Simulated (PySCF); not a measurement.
PySCF job for Al(F)3(SH2) (AlF3H2S), SMILES S.[F][Al]([F])[F] (of its parts, which are bonded in the computed structure), neutral, multiplicity 1, PBE0/pcSseg-1. The structure is a stationary point at B3LYP-D3(BJ)/def2-SVP.

```python
import numpy as np
from pyscf import gto, scf, dft
from pyscf.prop.nmr import rks as nmr

mol = gto.M(
    atom='''
    Al    0.66600674   -0.02905584   -0.00000001
    F     1.24256398    1.52712500    0.00000019
    F     0.74177030   -0.89571380    1.42028372
    F     0.74177031   -0.89571345   -1.42028394
    S    -1.82937134    0.25532495    0.00000003
    H    -1.96154373   -0.66437644   -0.98691828
    H    -1.96154374   -0.66437667    0.98691811
    ''',
    basis='pcSseg-1',
    charge=0,
    spin=0,
    max_memory=1600,
    verbose=3,
)
mf = dft.RKS(mol, xc='pbe0')
mf.grids.level = 3
mf.conv_tol = 1e-10
mf.max_cycle = 100
mf.kernel()
n = nmr.NMR(mf)
n.verbose = 2
n.max_cycle_cphf = 60
sigma = n.kernel()
print('atom   isotropic/ppm   span/ppm')
for i, s in enumerate(sigma):
    w = np.linalg.eigvalsh((s + s.T) / 2)
    print(f'{mol.atom_symbol(i):2s}{i + 1:3d} {w.mean():14.3f} {w[2] - w[0]:11.3f}')
```

Log of the run:

```
converged SCF energy = -941.010331397107
atom   isotropic/ppm   span/ppm
Al  1        512.516     106.145
F   2        361.316     107.648
F   3        353.772     126.957
F   4        353.772     126.957
S   5        680.854     223.932
H   6         28.313      16.322
H   7         28.313      16.322
```

The run converged.
